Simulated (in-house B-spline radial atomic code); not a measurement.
How numerical settings move a run on Cm+, [Rn] 5f7 7s2. Computed with an all-electron radial atomic-structure program (B-spline basis): Dirac-Kohn-Sham PBE0, spherical fractional occupations, Fermi nucleus of rms radius 5.81532 fm.

Command:
```bash
python run_scf.py task.json out
```
Settings of the sound reference run:
```
Z                96
electrons        95
configuration    [Rn] 5f7 7s2
hamiltonian      dirac
method           pbe0
spin_polarised   False
nucleus          fermi
rms_radius       5.815319
mass_number      247
atomic_mass      247.0704
speed_of_light   137.036
knot_spacing     0.22
spline_order     8
gauss_points     12
box_radius       35.29
max_iterations   70
damping          0.5
damped_steps     3
diis_vectors     10
tolerance        1e-08
start            Thomas-Fermi
```

Cost of the run: 1.5 s on 1 thread of Intel(R) Xeon(R) 6975P-C (shared host).

It converges in 11 iterations to -31336.606557 hartree, with 7s1/2 at -11.1307 eV. The other runs change the listed settings, some to values that make no sense; their results aren't properties of the atom or ion. Radii are in bohr (the nuclear one in fm), a minus after a letter asks for a j subshell, and «unchanged» means within 1e-8 hartree. The run stops when the residual is below 10 × tolerance × max(1, Z/10), or a noise floor if that is larger, and the energy moves by less than 1e-8 × √|E| hartree; so very loose and very tight tolerances often act alike.

```tsv
changed settings	outcome
knot_spacing = 0.1	converged in 11 iterations, energy -5.27e-06 hartree from the reference, 7s1/2 level -3.7e-06 eV
diis_vectors = 1	not converged after 70 iterations, last residual 3.1e+00, last energy +1.71e+02 hartree from the reference
diis_vectors = 0	converged in 23 iterations, energy unchanged, 7s1/2 level +1.0e-05 eV
knot_spacing = 0.75	converged in 11 iterations, energy +3.35e+01 hartree from the reference, 7s1/2 level -2.4e-02 eV (the program warns: 5s1/2 reaches the box edge; 5p1/2 reaches the box edge)
box_radius = 10.59	converged in 11 iterations, energy +9.66e-05 hartree from the reference, 7s1/2 level +5.2e-03 eV (the program warns: 7s1/2 reaches the box edge)
box_radius = 17.64	converged in 11 iterations, energy -5.10e-08 hartree from the reference, 7s1/2 level -2.4e-06 eV
knot_spacing = 0.55	converged in 11 iterations, energy +5.55e+00 hartree from the reference, 7s1/2 level +1.9e-02 eV
knot_spacing = 1, max_iterations = 60, damped_steps = 30	converged in 23 iterations, energy +7.94e+02 hartree from the reference, 7s1/2 level +3.6e-01 eV (the program warns: 7s1/2 reaches the box edge; 3s1/2 reaches the box edge)
max_iterations = 100, damping = 0.95, damped_steps = 8	converged in 18 iterations, energy unchanged, 7s1/2 level +7.8e-06 eV
knot_spacing = 0.4	converged in 11 iterations, energy +4.51e-02 hartree from the reference, 7s1/2 level +8.6e-04 eV
box_radius = 5.29	converged in 10 iterations, energy +1.33e-01 hartree from the reference, 7s1/2 level +2.7e+00 eV (the program warns: 7s1/2 reaches the box edge; 6s1/2 reaches the box edge)
spline_order = 6, max_iterations = 100, damped_steps = 30	converged in 23 iterations, energy +4.91e-05 hartree from the reference, 7s1/2 level +1.8e-06 eV
electrons = 103, configuration = [Rn] 5f7 7s2 9s2 9p6, max_iterations = 75	converged in 15 iterations to -31335.7900 hartree, a different physical problem (warning: 7s1/2 has a positive eigenvalue: unbound, held by the box)
knot_spacing = 0.3	converged in 11 iterations, energy +3.14e-04 hartree from the reference, 7s1/2 level +1.2e-04 eV
box_radius = 141.16	converged in 11 iterations, energy unchanged
box_radius = 7.06	converged in 10 iterations, energy +1.40e-02 hartree from the reference, 7s1/2 level +3.9e-01 eV (the program warns: 7s1/2 reaches the box edge; 6p1/2 reaches the box edge)
box_radius = 1.41	converged in 9 iterations, energy +1.26e+02 hartree from the reference, 7s1/2 level +6.9e+02 eV (the program warns: 7s1/2 has a positive eigenvalue: unbound, held by the box; 5d3/2 has a positive eigenvalue: unbound, held by the box)
method = hf, spin_polarised = True	stopped with error: spin polarisation is not served with the Dirac Hamiltonian
knot_spacing = 1.4	converged in 9 iterations, energy +2.21e+03 hartree from the reference, 7s1/2 level +4.1e+00 eV (the program warns: 7s1/2 reaches the box edge; 2s1/2 reaches the box edge)
```

(1) What happens with knot_spacing = 2?

(2) What happens with knot_spacing = 1?

(3) What happens with knot_spacing = 0.15?

(4) What happens with diis_vectors = 4?

## Answers

(1) Converged in 9 iterations, energy +9.16e+03 hartree from the reference, 7s1/2 level +5.2e+00 eV (the program warns: 7s1/2 reaches the box edge; 1s1/2 reaches the box edge).

(2) Converged in 9 iterations, energy +7.94e+02 hartree from the reference, 7s1/2 level +3.6e-01 eV (the program warns: 7s1/2 reaches the box edge; 3s1/2 reaches the box edge).

(3) Converged in 11 iterations, energy -5.53e-06 hartree from the reference, 7s1/2 level -3.8e-06 eV.

(4) Converged in 11 iterations, energy unchanged, 7s1/2 level +1.7e-05 eV.
